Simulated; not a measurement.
Molecule: trans-1,3,3,3-tetrafluoropropene, C$_{3}$H$_{2}$F$_{4}$, net charge 0, singlet state. SMILES: FC(F)(/C=C/F)F
Structure (B3LYP-D3(BJ)/def2-TZVP minimum search):
```xyz
9

F      2.8496    -0.0447     0.0189
C      1.5647    -0.4097    -0.0039
C      0.5962     0.4864     0.0224
C     -0.8388     0.0938    -0.0026
F     -1.4739     0.6229    -1.0706
F     -1.4896     0.5425     1.0925
F     -1.0159    -1.2415    -0.0535
H      1.4325    -1.4819    -0.0448
H      0.8035     1.5466     0.0633
```

Computed values are from the program. Valence correlation only, unless marked. UHF or UKS for open shells. No spin-orbit coupling. No relativistic terms. CBS marks a two-point X^-3 extrapolation of the correlation energy; Hartree-Fock from the larger set. [CCSD(T)-MP2]/basis is that difference in the basis named.

The atomisation energy De is 911.5 kcal/mol at CCSD(T)/CBS(aug-cc-pVTZ,aug-cc-pVQZ) and the vertical ionisation energy (to the doublet) is 11.48 eV at RI-MP2/CBS(aug-cc-pVTZ,aug-cc-pVQZ)+[CCSD(T)-MP2]/aug-cc-pVTZ. The vertical triplet-singlet gap comes out as 4.75 eV at RI-MP2/CBS(aug-cc-pVTZ,aug-cc-pVQZ)+[CCSD(T)-MP2]/aug-cc-pVTZ and the total energy is -514.4845 Eh at CCSD(T)/CBS(aug-cc-pVTZ,aug-cc-pVQZ). The dipole moment is 1.11 D at CCSD(T)/aug-cc-pVDZ and the T1 diagnostic is 0.012 at CCSD/aug-cc-pVQZ.
